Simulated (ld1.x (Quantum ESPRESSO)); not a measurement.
PBE TM dataset for curium (Cm), scalar-relativistic all-electron reference.

```
Element                 : curium
Generator               : ld1.x (Quantum ESPRESSO) 7.5
Type                    : norm-conserving Troullier–Martins (Kleinman–Bylander form)
Functional              : PBE
Relativity              : scalar-relativistic
Frozen core             : [Xe] 4f14 5d10
Valence charge          : 18
Reference configuration : 5f8 6s2 6p6 6d0 7s2 7p0
Partial waves           : 6p (bound): rc 2.30 bohr; 6d (bound, empty): rc 2.50 bohr; 5f (bound): rc 1.10 bohr; 6s (bound): rc 1.80 bohr
Local potential         : the s channel
Core correction         : a·sin(br)/r model core inside 0.60 bohr
```

Occupied shells without a wave of their own: 7s. They enter only through the test configuration that unscreens the potential, and ld1.x also counts them in the model core charge.

Calculated quality:

* Cutoffs needed: 180 Ry and 200 Ry (the cutoffs (Ry, on a coarse ladder) from which the occupation-weighted sum of valence levels, in a spherical-Bessel basis at the reference potential, stays within 10 and 1 mRy of its value at 400 Ry)
* Ghost test: no extra level below or beside the all-electron valence levels (p, d, f, s tested) (spherical-Bessel basis up to 400 Ry, 20 bohr box)
* Largest excitation error: -1625 meV (all-electron minus pseudo) for 5f7 6s2 6p6 6d1 7s0 7p0, out of 7 test configurations

The potential misses its own reference levels by up to 0.3 eV. ld1.x takes every shell without a wave as core, so the model core holds the 7s electrons as well and exchange and correlation see them twice. This cancels in the reference configuration, but the file is broken for other ones, and its errors say nothing about a proper core correction.

Generation and tests took about 2.2 s on one core of a shared server CPU.
